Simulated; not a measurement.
In(NHMe2)H3 (C₂H₁₀InN). The state is a singlet with charge 0. Geometry PBE-D4/def2-SVP, basis def2-TZVP.

```xyz
14

In    0.4411   -0.3357    2.0120
N     0.0501   -0.3349   -0.3725
C     0.9276    0.6290   -1.0508
C    -1.3742   -0.1311   -0.6707
H     0.3183   -1.2880   -0.6537
H     1.9846    0.3967   -0.8192
H     0.7112    1.6472   -0.6702
H     0.7852    0.6290   -2.1557
H    -1.5871   -0.1543   -1.7640
H    -1.9753   -0.9112   -0.1657
H    -1.6910    0.8537   -0.2731
H     2.1664   -0.6557    1.9259
H    -0.6535   -1.6586    2.3847
H    -0.1035    1.3138    2.2730
```

```json
{"run": "A", "HOMO (eV)": "-6.41", "LUMO (eV)": "-0.52"}
{"run": "B", "HOMO (eV)": "-7.29", "LUMO (eV)": "-0.22"}
{"run": "C", "HOMO (eV)": "-10.01", "LUMO (eV)": "1.58"}
{"run": "D", "HOMO (eV)": "-6.52", "LUMO (eV)": "-0.91"}
{"run": "E", "HOMO (eV)": "-9.51", "LUMO (eV)": "1.04"}
{"run": "F", "HOMO (eV)": "-6.12", "LUMO (eV)": "-0.95"}
```

In the def2 sets In takes a core potential; there is no spin–orbit coupling. LC-ωPBE has ω = 0.4 bohr⁻¹.

Q: The runs used B97M-V, LC-ωPBE, PBE, PBE0, r2SCAN, ωB97M-V. Estimate which is which.

A: A r2SCAN (0 % exact exchange); B PBE0 (25 % exact exchange); C LC-ωPBE (range-separated); D B97M-V (0 % exact exchange); E ωB97M-V (range-separated); F PBE (0 % exact exchange). Exact exchange lowers occupied and raises empty levels; among semilocal functionals meta-GGAs tend to open the gap a little, and such runs are hard to tell apart. The gap grows from 5.17 eV (PBE) to 11.59 eV (LC-ωPBE).

Run times: 6 timed runs behind this (inputs of 14 atoms) needed 2.1 to 11 s of wall time each (median 4.5 s), on 4 threads of Arm Neoverse V1. Among them: PBE-D4/def2-TZVP single point, 2.1 s; LC-wPBE/def2-TZVP single point, 2.7 s; wB97M-V/def2-TZVP single point, 10 s; B97M-V/def2-TZVP single point, 11 s. This isn't a like-for-like benchmark. The hosts were shared, and the program was a development build.
